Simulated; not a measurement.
Harmonic frequencies (cm⁻¹) at PBE0-D4/def2-TZVP from the program: 34, 120, 140, 157, 257, 465, 580, 607, 712, 738, 805, 1148, 1428, 1440, 3071, 3185, 3201, 3878.

Each molecule was computed in one conformer, which needn't be the lowest.

Which molecule is it?
A. `CO[SiH]Cl`•
B. `CO[Si](F)F`•
C. `[CH3][Sn]([OH])[F]`•
D. `C[O][SnH][F]`•

C.

Wall times of runs on species here: PBE0-D4/def2-TZVP vibrational analysis (4 runs), 67 to 91 s each. They ran on 4 threads of various AMD EPYC, Arm Neoverse and Intel Xeon processors. Shared hosts; development build.
